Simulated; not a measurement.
`N=CC(F)[SiH3]` + `SS` → `FC([SiH3])SS` + `C=N`  (substitution at a C–C bond)

Isolated molecules relaxed with PBE0-D4/def2-TZVP; ΔE leaves out vibrations. CBS: MP2 limit from def2 TZ/QZ plus the TZ coupled-cluster correction, frozen cores. This one scheme is used for every species. DFT in def2-TZVPP. B3LYP here is the variant with VWN-RPA as its local correlation; programs differ in this. One conformer a species, not always the lowest.

```tsv
level	ΔE (kJ/mol)	difference from CCSD(T)/CBS
PBE-D4	3.0	-3.0
r2SCAN-D4	7.7	1.7
PBE0-D4	7.5	1.5
B3LYP-D4	6.0	0.0
ωB97X-V	9.3	3.3
ωB97M-V	7.4	1.4
B2PLYP	9.8	3.8
PBE	7.3	1.3
r2SCAN	8.7	2.7
PBE0	11.4	5.4
B3LYP	13.4	7.4
HF/def2-TZVPP	23.8	17.8
MP2/def2-TZVPP	5.2	-0.8
SCS-MP2/def2-TZVPP	8.0	2.0
CCSD/def2-TZVPP	12.9	6.9
CCSD(T)/def2-TZVPP	8.9	2.9
HF/def2-QZVPP	24.2	18.2
MP2/def2-QZVPP	3.6	-2.4
SCS-MP2/def2-QZVPP	6.7	0.7
HF/CBS(def2)	24.2	18.2
MP2/CBS(def2)	2.3	-3.7
CCSD/CBS(def2)	9.9	3.9
CCSD(T)/CBS	6.0	0
```

Largest T1 diagnostic among the species: 0.013.

The D4 term adds −7.4 kJ/mol with B3LYP and −3.9 kJ/mol with PBE0; it sums over pairs of atoms, weighted by their polarisabilities, and B3LYP, whose exchange is more repulsive, gets the larger term. In def2-TZVPP, CCSD(T) changes the Hartree–Fock value by −14.9 kJ/mol (the triples alone add −4.0 kJ/mol) and MP2 changes it by −18.7 kJ/mol. From PBE to PBE0 (25 % exact exchange), in def2-TZVPP and without D4, ΔE moves by +4.1 kJ/mol.

CCSD(T)/CBS has its own doubt, a few kJ/mol and more with outer-core shells, so smaller differences from it don't rank the levels.

Wall-clock times of runs on species here (4 to 11 atoms): PBE0-D4/def2-TZVPP single point (4 runs), 0.65 to 3.5 s each; B97M-V/def2-TZVPP single point (3 runs), 2.9 to 8 s each; PBE0-D4/def2-TZVP vibrational analysis (3 runs), 11 s to 2.4 min each; CCSD(T)/def2-TZVPP single point (4 runs), 2.1 s to 2.6 min each. They ran on 2 to 4 threads of Arm Neoverse V2 (where recorded). Some hosts were shared, and the program was a development build.
